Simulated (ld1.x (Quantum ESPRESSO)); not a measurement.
**Logarithmic derivatives: Cr (Z = 24), ultrasoft**

ld1.x (Quantum ESPRESSO) 7.5 input, shortened:

```
&input
   title='Cr', zed=24., rel=0, dft='PBE', iswitch=3,
   config='[Ar] 3d5 4s1 4p0'
 /
 &inputp
   pseudotype=3, tm=.true., lloc=-1, rcloc=1.15,
   nlcc=.false.,
   which_augfun='PSQ', rmatch_augfun=1.10
 /
6
3S  1  0   2.00   0.00  1.20  1.45  0.0
4S  2  0   1.00   0.00  1.20  1.45  0.0
3P  2  1   6.00   0.00  1.35  1.55  0.0
4P  3  1   0.00   0.00  1.35  1.55  0.0
3D  3  2   5.00   0.00  1.90  2.35  0.0
3D  3  2   0.00   0.25  1.90  2.35  0.0
 &test
   configts(1)='3s2 3p6 3d5 4s1 4p0'
 /
```

The phase is arctan(r·u′/u) with u = r·R(r), unwrapped; energies in Ry, scanned from -7 to 5 Ry. A pole is an energy at which the radial function vanishes at the test radius. The pseudo phase is shifted by a multiple of π to meet the all-electron one at the reference energy, and phase errors are pseudo minus all-electron; the curves can meet again beyond the range given. Levels narrower than the energy grid can be missing from the lists of poles.

```tsv
channel	radius (bohr)	reference energy (Ry)	poles, all-electron	poles, pseudo	unbroken range about the reference energy with phases within 0.05 rad	phase error 1 Ry above the reference energy (rad)
s	2.56	-0.29	-5.31, 2.29	-5.31, 2.29	the whole range	+0.000
p	2.56	-0.07	-3.28, 3.23	-3.28, 3.07	-5.9 to 4.6	-0.009
d	2.56	-0.22	0.02, 4.79	0.02, 2.99	below 1.4	-0.002
```

The ghost test of this file was not conclusive. Its overlap operator is not positive definite in a basis up to 400 Ry (lowest eigenvalue p -1.00), so the file is unfit for use: the generalised eigenproblem breaks down once the basis is large enough, and its test numbers describe a broken file.

Phases in the p channel:

```tsv
E (Ry)	all-electron	pseudo
-7.00	1.417	1.417
-6.74	1.414	1.414
-6.48	1.410	1.411
-6.22	1.406	1.409
-5.96	1.402	1.204
-5.70	1.398	1.395
-5.44	1.393	1.391
-5.18	1.387	1.386
-4.92	1.381	1.380
-4.66	1.374	1.373
-4.40	1.365	1.365
-4.14	1.354	1.353
-3.88	1.338	1.337
-3.62	1.302	1.302
-3.36	0.450	0.447
-3.10	-1.737	-1.737
-2.84	-1.780	-1.780
-2.58	-1.802	-1.803
-2.32	-1.822	-1.822
-2.06	-1.842	-1.842
-1.80	-1.864	-1.864
-1.54	-1.890	-1.890
-1.28	-1.921	-1.922
-1.02	-1.961	-1.962
-0.76	-2.014	-2.014
-0.50	-2.088	-2.088
-0.24	-2.197	-2.197
0.02	-2.372	-2.372
0.28	-2.670	-2.671
0.54	-3.151	-3.155
0.80	-3.687	-3.695
1.06	-4.060	-4.069
1.32	-4.279	-4.288
1.58	-4.412	-4.421
1.84	-4.500	-4.509
2.10	-4.562	-4.572
2.36	-4.609	-4.620
2.62	-4.646	-4.658
2.88	-4.677	-4.691
3.14	-4.704	-4.719
3.40	-4.728	-4.746
3.66	-4.750	-4.772
3.92	-4.771	-4.798
4.18	-4.792	-4.825
4.44	-4.814	-4.856
4.70	-4.837	-4.893
4.96	-4.862	-4.939
```

Run time: the calculation behind this needed 2.4 s of wall time on one thread (processor not recorded).
